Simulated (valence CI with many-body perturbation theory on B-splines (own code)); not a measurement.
## E1 line list for Ac6+

Method: relativistic CI+MBPT: five valence electrons over a frozen Dirac-Fock core [Xe] 4f14 5d10, radial functions for each j: 11 s, 11 p, 10 d, 8 f, 5 g, 2 h, with the one-electron correlation potential Σ1 (screened to all orders), the two-electron term Σ2, the three-electron term Σ3, Breit, model QED; selected single and double excitations, second order for the rest, scaled by the run's own slope (own B-spline code, finite nucleus).

Against measured spectra of neutral and singly charged lanthanides and actinides this method errs by a few hundred cm⁻¹ within a configuration and by up to about 5,000 between configurations. No measured levels were compared; by estimate levels hold to about 250 cm⁻¹ or 0.2 % of their energy and the worst to 1 %, as in measured heavy ions of charge 2 to 7; those with d or f electrons hold less well. Among the levels kept, up to 2300 cm⁻¹ of a level comes from second order outside the variational space, and about a tenth of that is noise between levels of different J, which matters for small intervals.

Lines 101 to 150 of 529 in falling wavelength, among levels below 395220 cm⁻¹, chosen from the strongest by gf and those to the six lowest levels. Wavelengths and rates use the calculated energies, so an error of 400 cm⁻¹ moves a line at 156.7 nm by 0.63 % and its rate by three times that or more. Electric multipoles are in the length gauge, E1 and E2 with the static RPA response of the core. Weak lines are less certain than strong ones. Lines between different terms over intervals too small for the method are left out, as are lines whose strength nearly cancels. Where a level lies close to another of its J and parity, the split of strength between their lines is uncertain. The highest levels of a list are the least certain.

Levels are named by their leading jj configuration (3d3/2^4 stands for four electrons in 3d with j = 3/2), which in mixed levels can hold well under half, so a name can repeat and another be missing. Letters in brackets count levels of one name in rising energy.

| λ vac (nm) | Upper | Lower | A (s⁻¹) | log gf | Branch % |
| --- | --- | --- | --- | --- | --- |
| 156.7 | (6s^2 6p1/2 6p3/2 7p3/2) J=1/2 [a] | (6s^2 6p1/2 6p3/2 7s) J=3/2 [b] | 2.66e+08 | -0.71 | 6.7 |
| 153.5 | (6s^2 6p3/2^2 6d5/2) J=5/2 [b] | (5f7/2 6s^2 6p3/2^2) J=7/2 [b] | 4.38e+07 | -1.03 | 0.1 |
| 153.2 | (6s^2 6p1/2^2 6f5/2) J=5/2 | (6s^2 6p1/2 6p3/2 7s) J=5/2 | 8.55e+07 | -0.74 | 0.9 |
| 152.9 | (6s^2 6p1/2^2 6f7/2) J=7/2 | (6s^2 6p1/2 6p3/2 7s) J=5/2 | 1.71e+08 | -0.32 | 2.0 |
| 152.9 | (5f7/2^2 6s^2 6p1/2) J=1/2 | (6s^2 6p1/2 6p3/2 7s) J=1/2 | 2.98e+08 | -0.68 | 16.9 |
| 150.4 | (6s^2 6p1/2^2 6d5/2) J=5/2 | (5f5/2 6s^2 6p1/2^2) J=5/2 | 8.31e+06 | -1.77 | 0.1 |
| 149.4 | (6s^2 6p1/2 6p3/2 6d5/2) J=3/2 [b] | (5f7/2 6s^2 6p1/2 6p3/2) J=5/2 [a] | 5.84e+07 | -1.11 | 0.4 |
| 146.7 | (6s^2 6p1/2 6p3/2 7p3/2) J=1/2 [a] | (6s^2 6p1/2 6p3/2 7s) J=1/2 | 2.01e+08 | -0.89 | 5.1 |
| 146.4 | (6s^2 6p1/2^2 7p3/2) J=3/2 | (6s^2 6p1/2 6p3/2 6d3/2) J=1/2 [a] | 7.25e+07 | -1.03 | 1.3 |
| 146.2 | (6s 6p1/2^2 6p3/2 6d3/2) J=3/2 [a] | (6s^2 6p1/2 6p3/2 7s) J=1/2 | 2.05e+08 | -0.58 | 6.7 |
| 145.3 | (6s^2 6p1/2 6p3/2 6d5/2) J=5/2 [c] | (5f5/2 6s^2 6p1/2 6p3/2) J=7/2 [b] | 5.23e+07 | -1.00 | 0.2 |
| 145.2 | (6s^2 6p1/2 6p3/2 7p3/2) J=3/2 [a] | (6s^2 6p1/2 6p3/2 7s) J=1/2 | 3.87e+08 | -0.31 | 8.7 |
| 145.1 | (6s^2 6p1/2 6p3/2 7p3/2) J=3/2 [b] | (6s^2 6p1/2 6p3/2 7s) J=3/2 [b] | 7.45e+08 | -0.03 | 13.1 |
| 144.7 | (5f5/2 6s^2 6p1/2 6d3/2) J=3/2 | (6s^2 6p1/2^2 7p3/2) J=3/2 | 1.59e+08 | -0.70 | 5.8 |
| 144.3 | (6s 6p1/2^2 6p3/2 6d3/2) J=7/2 | (6s^2 6p1/2 6p3/2 7s) J=5/2 | 3.41e+07 | -1.07 | 2.1 |
| 141.9 | (5f7/2 6s^2 6p1/2 6d3/2) J=5/2 | (6s^2 6p1/2^2 7p3/2) J=3/2 | 1.09e+08 | -0.70 | 5.8 |
| 141.2 | (6s^2 6p1/2^2 7d3/2) J=3/2 | (6s^2 6p1/2^2 7p3/2) J=3/2 | 1.96e+08 | -0.63 | 3.7 |
| 139.8 | (6s^2 6p1/2^2 6f5/2) J=5/2 | (6s^2 6p1/2 6p3/2 7s) J=3/2 [a] | 3.05e+08 | -0.27 | 3.4 |
| 139.7 | (6s^2 6p1/2 6p3/2 7p3/2) J=5/2 [b] | (6s^2 6p1/2 6p3/2 7s) J=3/2 [b] | 8.48e+08 | 0.17 | 15.8 |
| 139.2 | (6s^2 6p1/2 6p3/2 7p3/2) J=5/2 [a] | (6s^2 6p1/2 6p3/2 7s) J=3/2 [a] | 1.04e+09 | 0.26 | 13.9 |
| 137.3 | (6s^2 6p1/2^2 7p3/2) J=3/2 | (6s^2 6p1/2^2 7s) J=1/2 | 1.57e+09 | 0.25 | 27.7 |
| 136.5 | (6s^2 6p1/2 6p3/2 7p3/2) J=3/2 [b] | (6s^2 6p1/2 6p3/2 7s) J=5/2 | 3.37e+08 | -0.42 | 5.9 |
| 136.5 | (6s^2 6p1/2 6p3/2 7p3/2) J=3/2 [b] | (6s^2 6p1/2 6p3/2 7s) J=1/2 | 9.40e+07 | -0.98 | 1.7 |
| 136.4 | (6s^2 6p1/2 6p3/2 7p3/2) J=7/2 | (6s^2 6p1/2 6p3/2 7s) J=5/2 | 1.35e+09 | 0.48 | 18.8 |
| 135.6 | (6s^2 6p3/2^2 6d5/2) J=5/2 [b] | (5f7/2 6s^2 6p3/2^2) J=7/2 [a] | 1.19e+08 | -0.71 | 0.3 |
| 134.3 | (6s^2 6p1/2 6p3/2 7p3/2) J=1/2 [a] | (6s^2 6p1/2 6p3/2 7s) J=3/2 [a] | 2.33e+08 | -0.90 | 5.9 |
| 133.9 | (6s 6p1/2^2 6p3/2 6d3/2) J=3/2 [a] | (6s^2 6p1/2 6p3/2 7s) J=3/2 [a] | 2.24e+08 | -0.62 | 7.3 |
| 133.1 | (6s^2 6p1/2 6p3/2 7p3/2) J=3/2 [a] | (6s^2 6p1/2 6p3/2 7s) J=3/2 [a] | 2.95e+08 | -0.50 | 6.6 |
| 132.7 | (6s^2 6p1/2^2 7d5/2) J=5/2 | (6s^2 6p1/2^2 7p3/2) J=3/2 | 2.57e+09 | 0.61 | 47.7 |
| 132.5 | (6s^2 6p1/2 6p3/2 6d5/2) J=5/2 [c] | (5f7/2 6s^2 6p1/2 6p3/2) J=7/2 [b] | 4.96e+07 | -1.11 | 0.2 |
| 131.7 | (6s^2 6p1/2 6p3/2 7p3/2) J=5/2 [b] | (6s^2 6p1/2 6p3/2 7s) J=5/2 | 7.75e+08 | 0.08 | 14.4 |
| 130.2 | (6s 6p1/2^2 6p3/2^2) J=3/2 | (5f5/2 6s^2 6p1/2^2) J=5/2 | 1.18e+07 | -1.92 | 0.2 |
| 128.4 | (6s^2 6p1/2^2 6f5/2) J=5/2 | (6s 6p1/2 6p3/2^3) J=3/2 | 6.38e+07 | -1.02 | 0.7 |
| 127.9 | (6s^2 6p1/2 6p3/2 7p3/2) J=5/2 [a] | (6s 6p1/2 6p3/2^3) J=3/2 | 9.07e+07 | -0.88 | 1.2 |
| 127.2 | (6s^2 6p1/2 6p3/2 7p3/2) J=1/2 [a] | (6s 6p1/2 6p3/2^3) J=1/2 | 2.07e+08 | -1.00 | 5.2 |
| 126.1 | (6s^2 6p1/2 6p3/2 7p3/2) J=3/2 [a] | (6s 6p1/2 6p3/2^3) J=1/2 | 1.46e+08 | -0.86 | 3.3 |
| 125.7 | (6s^2 6p1/2 6p3/2 7p3/2) J=3/2 [b] | (6s^2 6p1/2 6p3/2 7s) J=3/2 [a] | 1.63e+08 | -0.81 | 2.9 |
| 124.3 | (6s^2 6p1/2 6p3/2 7p3/2) J=1/2 [b] | (6s^2 6p1/2 6p3/2 7s) J=3/2 [b] | 1.67e+09 | -0.11 | 33.4 |
| 122.6 | (5f5/2 6s 6p1/2 6p3/2^2) J=1/2 [b] | (6s^2 6p1/2^2 7p3/2) J=3/2 | 6.07e+08 | -0.56 | 11.7 |
| 117.9 | (6s^2 6p1/2 6p3/2 7p3/2) J=1/2 [b] | (6s^2 6p1/2 6p3/2 7s) J=1/2 | 8.62e+08 | -0.44 | 17.2 |
| 117.5 | (6s^2 6p1/2^2 8s) J=1/2 | (6s^2 6p1/2^2 7p3/2) J=3/2 | 1.94e+09 | -0.09 | 24.0 |
| 114.7 | (6s^2 6p1/2 6p3/2 7p1/2) J=3/2 [b] | (6s^2 6p1/2 6p3/2 6d5/2) J=5/2 [b] | 1.01e+08 | -1.10 | 4.3 |
| 114.5 | (6s^2 6p1/2 6p3/2 7p1/2) J=3/2 [a] | (6s^2 6p1/2 6p3/2 6d3/2) J=5/2 [b] | 1.47e+08 | -0.94 | 6.5 |
| 110.9 | (6s^2 6p1/2 6p3/2 7p1/2) J=5/2 [b] | (6s^2 6p1/2 6p3/2 6d3/2) J=3/2 [b] | 9.66e+07 | -0.97 | 4.1 |
| 108.9 | (6s^2 6p1/2 6p3/2 7p1/2) J=5/2 [a] | (6s^2 6p1/2 6p3/2 6d3/2) J=5/2 [b] | 9.83e+07 | -0.98 | 5.6 |
| 107.2 | (5f5/2 6s^2 6p1/2 6d3/2) J=3/2 | (6s^2 6p1/2^2 7p1/2) J=1/2 | 1.56e+09 | 0.03 | 56.8 |
| 106.9 | (5f5/2 5f7/2 6s^2 6p1/2) J=3/2 [c] | (6s^2 6p1/2 6p3/2 6d3/2) J=3/2 [b] | 1.95e+08 | -0.88 | 13.2 |
| 105.9 | (6s^2 6p1/2 6p3/2 7p1/2) J=5/2 [b] | (6s^2 6p1/2 6p3/2 6d3/2) J=5/2 [b] | 1.27e+08 | -0.89 | 5.4 |
| 105.2 | (6s^2 6p1/2^2 7d3/2) J=3/2 | (6s^2 6p1/2^2 7p1/2) J=1/2 | 1.74e+09 | 0.06 | 32.8 |
| 104.6 | (6s^2 6p1/2 6p3/2 7p1/2) J=3/2 [b] | (6s^2 6p1/2 6p3/2 6d3/2) J=3/2 [b] | 3.81e+08 | -0.60 | 16.1 |

Q: How does gf follow from A for the line at 130.2 nm?

A: gf = 1.4992 × (2J+1)_upper × A / σ², with σ = 76828 cm⁻¹ and 2J+1 = 4: gf = 0.0119.

The run behind this needed 15 min of wall time on one thread of Intel Xeon at 2.3 GHz. The host was shared, so the time is rough.
